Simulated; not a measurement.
Reactions of C4H9N, SMILES `CCC=CN`.

Program: an electronic-structure code. Geometries: PBE0-D4/def2-TZVP. ΔE: electronic, gas phase. CBS: MP2 limit from def2 TZ/QZ plus the TZ coupled-cluster correction, frozen cores. This one scheme is used for every species, atoms too. Double bonds are as drawn, so ΔE can hold a change between cis and trans. No spin–orbit coupling; open shells (•) take unrestricted orbitals. Spin–orbit coupling would lower the free atoms: a little for C. Bonds to Br are less sure, by a few kJ/mol each and by 10 to 20 or more in all where they break to atoms, as the def2 sets lack core-valence functions. Scalar relativity is left out up to krypton. Each species was taken in one conformer, which may not be the lowest.

```tsv
reaction	CCSD/CBS(def2) (eV)	CCSD(T)/CBS(def2) (eV)
`CC/C=C/N` → `C/C=C/N` + `[CH2]` (triplet)	4.40	4.52
`CC/C=C/N` → `C1CCNC1`	-0.22	-0.21
`CC/C=C/N` → 4 C• + 9 H• + N•	56.70	57.48
`CC/C=C/N` + BH₃ → `B/C=C/CC` + NH₃	-0.93	-0.94
`CC/C=C/N` + HBr → `N/C=C/CBr` + CH₄	-0.02	-0.05
`CC/C=C/N` → `C=CNCC`	0.27	0.27
`CC/C=C/N` + CH₃OH → `CO/C=C/N` + `CC`	0.38	0.36
`CC/C=C/N` → `C=C(C)CN`	0.11	0.11
```

Largest T1 diagnostic: 0.012, for `CO/C=C/N`.

Wall-clock times of runs on species here: PBE0-D4/def2-TZVP vibrational analysis (11 runs), 1.7 s to 6.2 min each. They ran on 2 to 4 threads of various AMD EPYC, Arm Neoverse and Intel Xeon processors (where recorded). Some shared hosts; development build.
